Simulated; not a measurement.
All-electron atom: neutral livermorium in [Rn] 5f14 6d10 7s2 7p3 6f1 (a chosen configuration; the ground configuration is not known). Calculated with a radial shooting solver on a logarithmic mesh with Libxc functionals: non-relativistic Kohn-Sham, revTPSS, spin-unpolarised, spherical densities, point nucleus; meta-GGA in the generalised Kohn-Sham scheme; relativity is left out, which matters for an element this heavy.

Local quantities along the radius. ELF = 1/(1 + alpha^2) is the electron localisation function; alpha = (tau - tau_W)/tau_unif compares the Pauli kinetic energy density with that of the uniform gas; r v_xc is r times the local exchange-correlation potential (hartree bohr, multiplicative part alone); 4 pi r^2 rho is in e/bohr.

| r (bohr) | ELF | alpha | r v_xc | 4 pi r^2 rho |
|---|---|---|---|---|
| 0.000626 | 0.999 | 0.02563 | -0.2605 | 4.836 |
| 0.0009117 | 0.999 | 0.02802 | -0.2783 | 9.600 |
| 0.001317 | 0.999 | 0.03180 | -0.3021 | 18.24 |
| 0.001918 | 0.999 | 0.03839 | -0.3344 | 33.66 |
| 0.002772 | 0.997 | 0.05020 | -0.3748 | 57.69 |
| 0.004005 | 0.995 | 0.07397 | -0.4231 | 90.69 |
| 0.005833 | 0.983 | 0.1306 | -0.4768 | 127.0 |
| 0.008428 | 0.926 | 0.2821 | -0.5226 | 149.9 |
| 0.01227 | 0.652 | 0.7305 | -0.5250 | 148.8 |
| 0.01774 | 0.346 | 1.375 | -0.5484 | 144.4 |
| 0.02583 | 0.504 | 0.9928 | -0.7297 | 179.3 |
| 0.03732 | 0.697 | 0.6595 | -0.9265 | 223.7 |
| 0.05392 | 0.482 | 1.036 | -0.9311 | 208.3 |
| 0.07853 | 0.486 | 1.028 | -1.106 | 214.4 |
| 0.1135 | 0.625 | 0.7741 | -1.293 | 221.8 |
| 0.1653 | 0.384 | 1.267 | -1.296 | 173.2 |
| 0.2388 | 0.703 | 0.6501 | -1.624 | 177.4 |
| 0.345 | 0.263 | 1.674 | -1.242 | 83.44 |
| 0.5025 | 0.703 | 0.6506 | -1.640 | 87.33 |
| 0.726 | 0.402 | 1.221 | -1.348 | 44.24 |
| 1.057 | 0.605 | 0.8084 | -1.464 | 25.63 |
| 1.528 | 0.521 | 0.9588 | -1.206 | 11.76 |
| 2.207 | 0.311 | 1.489 | -1.020 | 4.068 |
| 3.215 | 0.683 | 0.6807 | -0.9048 | 1.745 |
| 4.645 | 0.255 | 1.710 | -0.5006 | 0.3100 |
| 6.765 | 0.000 | 54.01 | -0.3859 | 0.02458 |
| 9.775 | 0.002 | 24.79 | -0.4268 | 0.03251 |
| 14.24 | 0.008 | 11.50 | -0.5620 | 0.06838 |
| 20.57 | 0.009 | 10.28 | -0.6508 | 0.05603 |
| 29.72 | 0.001 | 41.66 | -0.3481 | 0.004751 |

On this mesh the ELF has minima near r = 0.018, 0.065, 0.17, 0.34, 0.87, 1.8 bohr, which separate the shells, and maxima near 0.037 (0.70), 0.11 (0.63), 0.24 (0.70), 0.50 (0.70), 1.3 (0.68), 3.2 (0.68).

Time and hardware: the calculation behind this took 0.21 s of wall time on one thread of Arm Neoverse V2. The host was shared, so the time is rough.
